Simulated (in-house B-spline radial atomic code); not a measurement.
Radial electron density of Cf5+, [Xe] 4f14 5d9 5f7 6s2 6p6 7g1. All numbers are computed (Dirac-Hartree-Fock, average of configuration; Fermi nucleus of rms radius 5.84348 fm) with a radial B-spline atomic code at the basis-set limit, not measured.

Columns: r (bohr), 4πr²n(r) (electrons per bohr), bar.

```
0.000264    5.399 #
0.000341     7.81 ##
0.000441    11.18 ###
 0.00057    15.82 ####
0.000737    22.14 #####
0.000952    30.56 #######
 0.00123    41.61 ##########
 0.00159     55.7 #############
 0.00206    73.12 #################
 0.00266    93.08 ######################
 0.00344    114.6 ##########################
 0.00444    134.9 ###############################
 0.00575    150.7 ###################################
 0.00743    157.8 ####################################
  0.0096    154.7 ####################################
  0.0124    144.5 #################################
   0.016    137.1 ################################
  0.0207    144.2 #################################
  0.0268      168 #######################################
  0.0347    190.4 ############################################
  0.0448    186.9 ###########################################
  0.0579    163.1 ######################################
  0.0749    159.8 #####################################
  0.0968    185.2 ###########################################
   0.125    179.9 ##########################################
   0.162    133.4 ###############################
   0.209    125.4 #############################
    0.27    140.9 #################################
   0.349    103.1 ########################
   0.452    57.02 #############
   0.584    47.37 ###########
   0.755     38.2 #########
   0.976    24.15 ######
    1.26    15.24 ####
    1.63     7.69 ##
    2.11    2.253 #
    2.72   0.3719 
    3.52  0.04441 
    4.55  0.00696 
    5.89  0.08067 
    7.61  0.00807 
    9.84   0.1001 
    12.7   0.1288 
    16.4  0.01694 
    21.2 0.0002425 
    27.5 2.216e-07 
    35.5 1.68e-11
```

On this grid the curve has 6 maxima, near 0.00743, 0.0347, 0.0968, 0.27, 5.89, 12.7 bohr.

The 5f5/2 radial function P(r) = rR(r), positive near the nucleus, with its small component Q(r) (sign convention: Q ≈ (P' + κP/r)/2c):

| r (bohr) | P | Q |
| --- | --- | --- |
| 0.016 | 0.001323 | 0.001684 |
| 0.0268 | 0.007324 | 0.005737 |
| 0.0448 | 0.03558 | 0.01638 |
| 0.0749 | 0.1392 | 0.03556 |
| 0.125 | 0.3815 | 0.04962 |
| 0.209 | 0.5835 | 0.02999 |
| 0.349 | 0.1534 | -0.01262 |
| 0.584 | -0.8221 | -0.02517 |
| 0.976 | -1.05 | -0.00928 |
| 1.63 | -0.4719 | -0.0005202 |
| 2.72 | -0.07087 | 0.000202 |
| 4.55 | -0.001722 | 9.449e-06 |

The run behind this took 2 s of wall time on one thread (processor not recorded).
